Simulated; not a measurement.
Reactions of BCl2H2N (`NB(Cl)Cl`).

Computed with an electronic-structure code on PBE0-D4/def2-TZVP structures; ΔE is electronic, products minus reactants. CCSD(T)/CBS is the MP2 limit (def2-TZVPP, def2-QZVPP) plus CCSD(T) − MP2 in def2-TZVPP, frozen cores. This one scheme is used for every species. def2 core potentials past Kr. For Br, Ge, In, Sc, Se outer-core shells are correlated without core-valence functions, which leaves a few kJ/mol of doubt a bond. Scalar relativity is left out up to krypton. Each species was taken in one conformer, which may not be the lowest.

Order these by ΔE at CCSD(T)/CBS, lowest first. (Estimate.)
A. `NB(Cl)Cl` + `O[SiH3]` → `NB(Cl)O[SiH3]` + HCl
B. `NB(Cl)Cl` + `C[NH][InH][OH]` → `[OH][InH][B](Cl)Cl` + `CNN`
C. `NB(Cl)Cl` + `C[SeH]` → `C[Se]B(Cl)Cl` + NH₃
D. `NB(Cl)Cl` + `C[O][Al]([F])[SH]` → `COB(Cl)Cl` + `[NH2][Al]([F])[SH]`
E. `NB(Cl)Cl` + `BO[SiH2]Br` → `ClB(Cl)Br` + `BO[SiH2]N`
F. `NB(Cl)Cl` + `NC[SiH2][GeH3]` → `ClB(Cl)[SiH2][GeH3]` + `NCN`
G. `NB(Cl)Cl` + `[OH][Sc]([Cl])[Cl]` → `NB(O)Cl` + `[Cl][Sc]([Cl])[Cl]`
H. `NB(Cl)Cl` + `ClBCl` → `ClB(Cl)B(Cl)Cl` + NH₃

G (-67.2 kJ/mol), A (-35.3 kJ/mol), D (+27.9 kJ/mol), C (+46.3 kJ/mol), E (+90.5 kJ/mol), H (+134.2 kJ/mol), F (+172.6 kJ/mol), B (+302.4 kJ/mol).

Largest T1 diagnostic: 0.016, for `[OH][InH][B](Cl)Cl`.

Wall times of runs on species here (2 to 13 atoms): PBE0-D4/def2-TZVPP single point (24 runs), 0.2 to 4.5 s each on 2 to 4 threads, plus one NVIDIA H100 GPU for one of the runs; PBE0-D4/def2-TZVP vibrational analysis (20 runs), 1.5 s to 2.5 min each on 2 to 4 threads. They ran on various AMD EPYC, Arm Neoverse and Intel Xeon processors (where recorded). Some hosts and some GPUs were shared, and the program was a development build.
